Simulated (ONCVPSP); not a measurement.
## Pseudopotential generation for Rn (Z = 86): ONCV, LDA (Perdew-Wang 92), scalar-relativistic.

Rn (Z = 86), optimised norm-conserving Vanderbilt (ONCV), made with ONCVPSP 4.0.1 (LDA (Perdew-Wang 92), scalar-relativistic). Core [Xe] 4f14 5d10, reference 6s2 6p6. Waves: 6s: rc 1.60 bohr, ncon 3, nbas 7, qcut 3.3 1/bohr, 2 projectors, debl 0.5 Ha; 6p: rc 2.15 bohr, ncon 3, nbas 6, qcut 4.4 1/bohr, 2 projectors, debl 0.9 Ha. Local part: polynomial inside 1.55 bohr (lpopt 4, dvloc0 0 Ha). Core correction: Teter function, fcfact 2, rcfact 1.35.

In the s channel the program set the typed energies aside and used -0.815, 0.250 Ha.

- Cutoffs needed: 43 Ha and 67 Ha (the cutoffs (Ha) at which the residual kinetic energy of the hardest occupied pseudo-wave falls to 1 and 0.1 mHa per electron)
- Ghost test: no bound ghost flagged; GHOST(+) flagged for s at 45.4 eV
- Largest excitation error: -113 meV (all-electron minus pseudo) for 6s2 6p2, out of 4 test configurations
- rms error of d²Exc/dni dnj: 8.59 mHa without and 4.30 mHa with the model core

Cost: the ONCVPSP run behind this took 2.9 s of wall time on one thread (processor not recorded).
